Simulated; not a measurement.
Reactions of CH₃F₂NO, SMILES `NC(O)(F)F`.

Calculated with an electronic-structure code (gas phase, PBE0-D4/def2-TZVP geometries, no zero-point term in ΔE). CBS: MP2 limit from def2 TZ/QZ plus the TZ coupled-cluster correction, frozen cores. This one scheme is used for every species, atoms too. Functionals use def2-TZVPP. Open shells (•) are unrestricted, without spin–orbit coupling. Spin–orbit coupling would lower the free atoms: a little for C, F, O. One conformer a species, not always the lowest.

```
                                           reaction  CCSD(T)/CBS(def2) (kJ/mol)
`NC(O)(F)F` + `[SiH3]Cl` → `OC(F)(F)[SiH2]Cl` + NH₃                           ?
           `NC(O)(F)F` → C• + 2 F• + 3 H• + N• + O•                        3052
              `NC(O)(F)F` + H₂O → `NC(O)(O)F` + H–F                          -8
                       `NC(O)(F)F` → `F[C]F` + `NO`                           ?
            `NC(O)(F)F` + `BC` → `BCC(N)(F)F` + H₂O                           5
              `NC(O)(F)F` + H–F → `OC(F)(F)F` + NH₃                           9
  `NC(O)(F)F` + `N[SiH3]` → `NC(F)(F)N[SiH3]` + H₂O                         -16
           `NC(O)(F)F` + CH₃OH → `COC(N)(O)F` + H–F                         -22
```

Fill in the missing values. (Best estimate.)

Computed: `NC(O)(F)F` + `[SiH3]Cl` → `OC(F)(F)[SiH2]Cl` + NH₃: +3.7 kJ/mol; `NC(O)(F)F` → `F[C]F` + `NO`: +464.7 kJ/mol.

Largest T1 diagnostic: 0.017, for `F[C]F`.

Wall-clock times of runs on species here (2 to 12 atoms): PBE0-D4/def2-TZVPP single point (16 runs), 0.15 to 9.6 s each; PBE0-D4/def2-TZVP vibrational analysis (12 runs), 0.8 s to 1.8 min each. They ran on 2 to 4 threads of various AMD EPYC, Arm Neoverse and Intel Xeon processors (where recorded). Some hosts were shared, and the program was a development build.
